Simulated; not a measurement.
Ionisation ladder of astatine, from At I to At XXII. Each ion is in the ground configuration listed by NIST, and IE = E(next ion) - E(this ion). Calculated with a radial shooting solver on a logarithmic mesh with Libxc functionals: non-relativistic Kohn-Sham, LDA (Slater exchange, Perdew-Wang correlation), spin-unpolarised, spherical densities, point nucleus; relativity is left out, which matters for an element this heavy.

At I: configuration [Hg] 6p5; E (hartree) -21261.5200; IE, Delta-SCF (eV) 10.722; -e(HOMO) (eV) 6.951; HOMO 6p; <r> HOMO (bohr) 2.68; IE, NIST (eV) 9.318; kind exp.; error (eV) +1.404
At II: configuration [Hg] 6p4; E (hartree) -21261.1260; IE, Delta-SCF (eV) 18.807; -e(HOMO) (eV) 14.638; HOMO 6p; <r> HOMO (bohr) 2.53; IE, NIST (eV) 17.88; kind semi-emp.; error (eV) +0.927
At III: configuration [Hg] 6p3; E (hartree) -21260.4349; IE, Delta-SCF (eV) 27.568; -e(HOMO) (eV) 23.087; HOMO 6p; <r> HOMO (bohr) 2.41; IE, NIST (eV) 26.58; kind semi-emp.; error (eV) +0.988
At IV: configuration [Hg] 6p2; E (hartree) -21259.4218; IE, Delta-SCF (eV) 36.875; -e(HOMO) (eV) 32.140; HOMO 6p; <r> HOMO (bohr) 2.31; IE, NIST (eV) 39.650; kind semi-emp.; error (eV) -2.775
At V: configuration [Hg] 6p1; E (hartree) -21258.0666; IE, Delta-SCF (eV) 46.618; -e(HOMO) (eV) 41.683; HOMO 6p; <r> HOMO (bohr) 2.23; IE, NIST (eV) 50.390; kind semi-emp.; error (eV) -3.772
At VI: configuration [Hg]; E (hartree) -21256.3535; IE, Delta-SCF (eV) 68.070; -e(HOMO) (eV) 62.416; HOMO 6s; <r> HOMO (bohr) 1.95; IE, NIST (eV) 72; kind theory; error (eV) -3.930
At VII: configuration [Xe] 4f14 5d10 6s1; E (hartree) -21253.8520; IE, Delta-SCF (eV) 79.472; -e(HOMO) (eV) 73.760; HOMO 6s; <r> HOMO (bohr) 1.90; IE, NIST (eV) 85; kind theory; error (eV) -5.628
At VIII: configuration [Xe] 4f14 5d10; E (hartree) -21250.9314; IE, Delta-SCF (eV) 135.17; -e(HOMO) (eV) 125.31; HOMO 5d; <r> HOMO (bohr) 1.08; IE, NIST (eV) 130; kind theory; error (eV) +5.1
At IX: configuration [Xe] 4f14 5d9; E (hartree) -21245.9638; IE, Delta-SCF (eV) 155.32; -e(HOMO) (eV) 145.14; HOMO 5d; <r> HOMO (bohr) 1.06; IE, NIST (eV) 149; kind theory; error (eV) +6.3
At X: configuration [Xe] 4f14 5d8; E (hartree) -21240.2561; IE, Delta-SCF (eV) 176.05; -e(HOMO) (eV) 165.59; HOMO 5d; <r> HOMO (bohr) 1.04; IE, NIST (eV) 169; kind theory; error (eV) +7.0
At XI: configuration [Xe] 4f14 5d7; E (hartree) -21233.7863; IE, Delta-SCF (eV) 197.34; -e(HOMO) (eV) 186.60; HOMO 5d; <r> HOMO (bohr) 1.02; IE, NIST (eV) 192; kind theory; error (eV) +5.2
At XII: configuration [Xe] 4f14 5d6; E (hartree) -21226.5342; IE, Delta-SCF (eV) 219.16; -e(HOMO) (eV) 208.17; HOMO 5d; <r> HOMO (bohr) 1.00; IE, NIST (eV) 212; kind theory; error (eV) +7.2
At XIII: configuration [Xe] 4f14 5d5; E (hartree) -21218.4801; IE, Delta-SCF (eV) 241.49; -e(HOMO) (eV) 230.24; HOMO 5d; <r> HOMO (bohr) 0.987; IE, NIST (eV) 236; kind theory; error (eV) +5.5
At XIV: configuration [Xe] 4f14 5d4; E (hartree) -21209.6056; IE, Delta-SCF (eV) 264.30; -e(HOMO) (eV) 252.81; HOMO 5d; <r> HOMO (bohr) 0.973; IE, NIST (eV) 263; kind theory; error (eV) +1.3
At XV: configuration [Xe] 4f14 5d3; E (hartree) -21199.8929; IE, Delta-SCF (eV) 287.57; -e(HOMO) (eV) 275.86; HOMO 5d; <r> HOMO (bohr) 0.959; IE, NIST (eV) 287; kind theory; error (eV) +0.6
At XVI: configuration [Xe] 4f14 5d2; E (hartree) -21189.3249; IE, Delta-SCF (eV) 311.28; -e(HOMO) (eV) 299.35; HOMO 5d; <r> HOMO (bohr) 0.945; IE, NIST (eV) 311; kind theory; error (eV) +0.3
At XVII: configuration [Xe] 4f14 5d1; E (hartree) -21177.8856; IE, Delta-SCF (eV) 335.42; -e(HOMO) (eV) 323.28; HOMO 5d; <r> HOMO (bohr) 0.933; IE, NIST (eV) 335; kind theory; error (eV) +0.4
At XVIII: configuration [Xe] 4f14; E (hartree) -21165.5592; IE, Delta-SCF (eV) 436.17; -e(HOMO) (eV) 422.90; HOMO 5p; <r> HOMO (bohr) 0.851; IE, NIST (eV) 452; kind theory; error (eV) -15.8
At XIX: configuration [Kr] 4d10 4f14 5s2 5p5; E (hartree) -21149.5304; IE, Delta-SCF (eV) 462.92; -e(HOMO) (eV) 449.49; HOMO 5p; <r> HOMO (bohr) 0.843; IE, NIST (eV) 481; kind theory; error (eV) -18.1
At XX: configuration [Kr] 4d10 4f14 5s2 5p4; E (hartree) -21132.5185; IE, Delta-SCF (eV) 489.97; -e(HOMO) (eV) 476.40; HOMO 5p; <r> HOMO (bohr) 0.835; IE, NIST (eV) 510; kind theory; error (eV) -20.0
At XXI: configuration [Kr] 4d10 4f14 5s2 5p3; E (hartree) -21114.5125; IE, Delta-SCF (eV) 517.29; -e(HOMO) (eV) 503.59; HOMO 5p; <r> HOMO (bohr) 0.827; IE, NIST (eV) 540; kind theory; error (eV) -22.7
At XXII: configuration [Kr] 4d10 4f14 5s2 5p2; E (hartree) -21095.5024; IE, Delta-SCF (eV) 544.85; -e(HOMO) (eV) 531.03; HOMO 5p; <r> HOMO (bohr) 0.820; IE, NIST (eV) 600; kind theory; error (eV) -55.2

Reference values: NIST Atomic Spectra Database (exp. = measured, semi-emp. = semi-empirical, theory = theoretical value adopted there). Errors are taken from the NIST values before rounding. The ionisation energy per charge of the ion left behind rises most, in proportion, at At VIII ([Xe] 4f14 5d10), from 11.353 to 16.897 eV. Against the entries that are not theoretical the mean signed error is +1.9 % and the largest +15.1 %. Relativity is left out here, which matters for elements this heavy. Spin polarisation and multiplet splitting are left out, so open shells lie too high by an amount that depends on their filling.

Beside tabulated values, note that spin-unpolarised runs miss the spin-polarisation part of the exchange energy of open shells.

Time and hardware: 23 timed runs behind this needed 0.12 to 0.14 s of wall time each (median 0.13 s), on one thread (processor not recorded).
